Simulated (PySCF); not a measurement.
Si(H)(vinyl)(NH2)2 (C2H8N2Si), SMILES C=C[SiH](N)N. Atoms are numbered in the order given.

```xyz
13

Si     0.3817     0.3387    -0.3754
N      1.2311    -0.9150    -1.2061
N      1.0775     0.7701     1.1522
C     -1.3789    -0.2943    -0.2318
C     -2.0641    -0.2498     0.9216
H      0.4298     1.6185    -1.1485
H      0.8988    -1.8722    -1.1643
H      2.2369    -0.8781    -1.3366
H      1.1498     0.1066     1.9174
H      1.0268     1.7240     1.4942
H     -1.8861    -0.7119    -1.1153
H     -3.0953    -0.6128     1.0164
H     -1.6065     0.1631     1.8308
```

The structure is a stationary point at r2SCAN-D4/def2-SVP. The values are those of a single conformer.

Calculation: B3LYP/def2-TZVP in PySCF.

ESP charges are fitted to the potential on shells at 1.4 to 2.0 van der Waals radii. Atomic charges (e):

```tsv
atom	IAO	ESP fit	Löwdin	meta-Löwdin
Si1	1.18	1.11	0.09	0.98
N2	___	-1.21	-0.26	-0.75
N3	___	-1.11	-0.26	-0.75
C4	-0.46	-0.48	-0.29	-0.38
C5	___	-0.24	-0.22	-0.22
H6	-0.18	-0.18	-0.04	-0.15
H7	___	0.43	0.15	0.23
H8	___	0.44	0.15	0.23
H9	___	0.41	0.15	0.23
H10	___	0.38	0.15	0.23
H11	0.14	0.20	0.14	0.12
H12	___	0.15	0.12	0.11
H13	___	0.11	0.12	0.11
```

Complete the blanks. (Estimate from the structure and the level; the computed values follow.)


- N2, IAO: -0.87
- N3, IAO: -0.88
- C5, IAO: -0.27
- H7, IAO: 0.27
- H8, IAO: 0.27
- H9, IAO: 0.26
- H10, IAO: 0.27
- H12, IAO: 0.14
- H13, IAO: 0.14

Computed Mayer and Wiberg (Löwdin basis) orders of the bonds:
```
bond    Mayer  Wiberg
------  -----  ------
Si1–N2   1.16    1.51
Si1–N3   1.11    1.49
Si1–C4   0.93    1.06
C4–C5    1.90    2.22
Si1–H6   0.94    0.89
N2–H7    0.92    0.96
N2–H8    0.92    0.96
N3–H9    0.92    0.96
N3–H10   0.92    0.96
C4–H11   0.94    0.84
C5–H12   0.96    0.90
C5–H13   0.95    0.89
```
